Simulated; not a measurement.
Species: No4+. Configuration: [Rn] 5f12.

Method: scalar-relativistic Kohn-Sham, SCAN, spin-polarised, spherical densities, finite nucleus; open shells are filled with parallel spins first (spin-orbit coupling, left out, can overturn this in heavy ions); meta-GGA in the generalised Kohn-Sham scheme; Fermi nuclear charge, rms radius 5.9 fm (estimated from 0.836 A^(1/3) + 0.57 fm); computed with a radial shooting solver on a logarithmic mesh with Libxc functionals.

Energy parts (hartree):
total: -36543.6214
kinetic: 45164.7898
electron-nucleus: -94363.9235
Hartree: 13226.6550
exchange-correlation: -571.1427

Orbitals (lengths in bohr, moments of r in powers of bohr; r(max) is where P^2 peaks):
| orbital | occ. | eigenvalue (hartree) | <r> | r(max) |
|---|---|---|---|---|
| 1s down | 1 | -5517.529 | 0.01161 | 0.006631 |
| 1s up | 1 | -5517.529 | 0.01161 | 0.006631 |
| 2s up | 1 | -1077.990 | 0.04867 | 0.04081 |
| 2s down | 1 | -1077.989 | 0.04867 | 0.04081 |
| 2p up | 3 | -858.3013 | 0.04691 | 0.03612 |
| 2p down | 3 | -858.3004 | 0.04691 | 0.03612 |
| 3s up | 1 | -282.7770 | 0.1260 | 0.1165 |
| 3s down | 1 | -282.7667 | 0.1260 | 0.1165 |
| 3p up | 3 | -223.0137 | 0.1328 | 0.1220 |
| 3p down | 3 | -223.0015 | 0.1328 | 0.1220 |
| 3d up | 5 | -179.1430 | 0.1217 | 0.1005 |
| 3d down | 5 | -179.1316 | 0.1217 | 0.1005 |
| 4s up | 1 | -77.79226 | 0.2701 | 0.2584 |
| 4s down | 1 | -77.78369 | 0.2701 | 0.2584 |
| 4p up | 3 | -58.31337 | 0.2956 | 0.2812 |
| 4p down | 3 | -58.30616 | 0.2956 | 0.2812 |
| 4d up | 5 | -41.51371 | 0.3055 | 0.2837 |
| 4d down | 5 | -41.50476 | 0.3055 | 0.2837 |
| 4f up | 7 | -24.79837 | 0.2946 | 0.2423 |
| 4f down | 7 | -24.78368 | 0.2946 | 0.2424 |
| 5s up | 1 | -19.44039 | 0.5464 | 0.5239 |
| 5s down | 1 | -19.39100 | 0.5458 | 0.5236 |
| 5p up | 3 | -13.18054 | 0.6198 | 0.5890 |
| 5p down | 3 | -13.11764 | 0.6194 | 0.5883 |
| 5d up | 5 | -7.34592 | 0.7111 | 0.6531 |
| 5d down | 5 | -7.28037 | 0.7114 | 0.6523 |
| 6s up | 1 | -4.05909 | 1.185 | 1.090 |
| 6s down | 1 | -4.03252 | 1.186 | 1.089 |
| 6p up | 3 | -2.57736 | 1.467 | 1.316 |
| 6p down | 3 | -2.55589 | 1.470 | 1.318 |
| 5f up | 7 | -2.01473 | 0.9699 | 0.7739 |
| 5f down | 5 | -1.96185 | 0.9765 | 0.7769 |

The highest occupied level is 5f down at -53.385 eV. Summed over all electrons, <r^2> = 43.71 bohr^2, which gives a Langevin (diamagnetic) susceptibility term of -34.6 x 10^-6 cm^3/mol. The spin density at the nucleus is -31.37 e/bohr^3 (1s 0.05, 2s -3.40, 3s -14.25, 4s 15.41, 5s -67.44, 6s 38.25). The density falls to 0.001 e/bohr^3 at r = 3.09 bohr. The electron density at the nucleus is 1.636e+07 e/bohr^3 (large components only). Spin moment in Bohr magnetons: 2. For comparison, the ionisation energy in NIST's Atomic Spectra Database is 60 eV (theoretical). In exact Kohn-Sham theory the highest level is minus the ionisation energy, but local and semilocal functionals leave it too shallow, through self-interaction and a potential that decays too fast; potentials with the right tail come closer.

Empty levels of this run are not shown, since the potential may be unsettled where no density lies.

Cost: the calculation behind this took 0.33 s of wall time on one thread (processor not recorded).
